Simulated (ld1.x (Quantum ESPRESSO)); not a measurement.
# PBEsol RRKJ dataset for B, scalar-relativistic all-electron reference.

```json
{
 "Element": "boron (B)",
 "Generator": "ld1.x (Quantum ESPRESSO) 7.5",
 "Type": "norm-conserving RRKJ (Kleinman–Bylander form)",
 "Functional": "PBEsol",
 "Relativity": "scalar-relativistic",
 "Frozen core": "[He]",
 "Valence charge": "3",
 "Reference configuration": "2s2 2p0.75 (charge +0.25)",
 "Partial waves": "2s (bound): rc 1.65 bohr; 2p (bound): rc 3.15 bohr; 3d channel at 0.05 Ry: rc 2.90 bohr",
 "Local potential": "the d channel",
 "Core correction": "Bessel-smoothed model core, default radius (core density twice the valence density)"
}
```

All-electron outer shells of the reference configuration (PBEsol, scalar-relativistic, ld1.x):

| shell | level (eV) | outermost node (bohr) | outermost maximum (bohr) |
| --- | --- | --- | --- |
| 1s | -182.28 | – | 0.21 |
| 2s | -11.60 | 0.46 | 1.52 |
| 2p | -5.67 | – | 1.53 |

Q: Does the generator finish with these settings?

A: Yes, a potential is produced and its reference levels are reproduced.

Q: Estimate the cutoffs (Ry, on a coarse ladder) from which the occupation-weighted sum of valence levels, in a spherical-Bessel basis at the reference potential, stays within 10 and 1 mRy of its value at 400 Ry.

A: 25 Ry and 35 Ry.

Q: What does a ghost test show?

A: No extra level below or beside the all-electron valence levels (s, p, d, f tested).

Q: Which valence shell sets the plane-wave cutoff?

A: 2s: its level needs 35 Ry to come within 1 mRy, against 12 Ry for 2p.

Q: Tests: 2s2 2p1; 2s2 2p0; 2s1 2p0; 2s2 2p0.5; 2s0 2p3; 2s1 2p1; 2s1 2p2. Which has the largest error in its energy relative to the reference configuration, and how large is it?

A: 2s1 2p0, with +302 meV (all-electron minus pseudo) on +32.25 eV.

Timing: the run behind this needed 1.7 s of wall time on one thread (processor not recorded).
